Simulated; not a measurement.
Task: Name a neutral molecule of C, F and H with LUMO energy (ωB97M-V/def2-TZVPP) between 1.65 and 1.95 eV and LUMO energy (PBE/def2-TZVPP) between -1.60 and -1.30 eV (PBE0-D4/def2-TZVP geometry).

Result: `FC(F)=CC(F)(F)F` (1.85 eV, -1.44 eV); `C=CC(F)F` (1.65 eV, -1.54 eV); `FC1(F)C=CC1` (1.66 eV, -1.57 eV); `F[C@H]1C=CC[C@@H]1F` (1.82 eV, -1.36 eV); `C=C(F)C(F)F` (1.71 eV, -1.47 eV); `F/C=C/C(F)F` (1.80 eV, -1.40 eV). Other molecules can fit too; these were computed, each in one conformer that needn't be the lowest.

Wall times of runs on species here: PBE0-D4/def2-TZVP vibrational analysis (6 runs), 81 s to 3.9 min each. They ran on 2 to 4 threads of Arm Neoverse V1 or Arm Neoverse V2 (where recorded). Some shared hosts; development build.
